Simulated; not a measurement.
`CC(C)(C)N[Si](F)(F)F` + `[OH][Ge][Cl]` → `CC(C)(C)[O][Ge][Cl]` + `N[Si](F)(F)F`  (substitution at a C–N bond)

Gas-phase electronic energies from the program, PBE0-D4/def2-TZVP geometries. CBS: MP2 limit from def2 TZ/QZ plus the TZ coupled-cluster correction, frozen cores. This one scheme is used for every species. DFT in def2-TZVPP. For Ge outer-core shells are correlated without core-valence functions, which leaves a few kJ/mol of doubt a bond. Scalar relativity is left out up to krypton. One conformer a species, not always the lowest.

```csv
level,ΔE (kJ/mol)
ωB97X-V,9.2
PBE,6.9
r2SCAN,5.8
LC-ωPBE,11.4
HF/def2-SVP,2.0
CCSD/def2-SVP,7.3
CCSD/def2-TZVPP,8.2
MP2/CBS(def2),7.2
```

Task: What does CCSD(T)/CBS give? (Estimate.)

Result: The calculation gave: +6.6 kJ/mol. The listed levels differ from it by 2.6, 0.3, -0.8, 4.8, -4.6, 0.7, 1.6, 0.6 kJ/mol.

Largest T1 diagnostic among the species: 0.014.

From BLYP to BHLYP (50 % exact exchange), in def2-TZVPP and without D4, ΔE moves by +4.8 kJ/mol. Leaving LDA and LC-ωPBE aside and taking each functional with its dispersion term where it has one, the values, not all of them listed here, spread over 8.7 kJ/mol, from BLYP-D4 to ωB97M-V.

CCSD(T)/CBS has its own doubt, a few kJ/mol and more with outer-core shells, so smaller differences from it don't rank the levels.

Wall times of runs on species here: PBE0-D4/def2-TZVP vibrational analysis (3 runs), 82 s to 2.8 min each. They ran on 2 to 4 threads of AMD EPYC 7R13 (where recorded), plus one NVIDIA H100 GPU for one of the runs. Some shared hosts and GPUs; development build.
